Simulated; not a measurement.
Np13+, configuration [Xe] 4f14 5d10 6s1 6p1 (not the ground configuration). Method: scalar-relativistic Kohn-Sham, PBEsol, spin-polarised, spherical densities, finite nucleus; open shells are filled with parallel spins first (spin-orbit coupling, left out, can overturn this in heavy ions); Fermi nuclear charge, rms radius 5.7436 fm; computed with a radial shooting solver on a logarithmic mesh with Libxc functionals.

Unscreened Slater integrals over Kohn-Sham orbitals (eV). They are taken over the spin-up orbitals.

integral    value
F0(6p,6p)  17.288
F2(6p,6p)  9.5162
F0(6p,6s)  18.210
G1(6p,6s)  11.748
F0(6p,5d)  20.425
F2(6p,5d)  7.8618
G1(6p,5d)  2.3685
G3(6p,5d)  2.3719
F0(6p,5p)  20.936
F2(6p,5p)  7.1199
G0(6p,5p)  1.3373
G2(6p,5p)  1.8751
F0(6s,6s)  19.410
F0(6s,5d)  22.352
G2(6s,5d)  4.0199
F0(6s,5p)  22.989
G1(6s,5p)  2.3212
F0(5d,5d)  29.511
F2(5d,5d)  15.741
F4(5d,5d)  10.789
F0(5d,5p)  31.345
F2(5d,5p)  16.517
G1(5d,5p)  20.658
G3(5d,5p)  13.087
F0(5p,5p)  33.695
F2(5p,5p)  18.211

Derived for the open shells (J is the average intra-shell exchange parameter used in DFT+U). 6p: J = F2/5 = 1.903 eV.

Time and hardware: the calculation behind this took 0.3 s on one thread (processor not recorded).
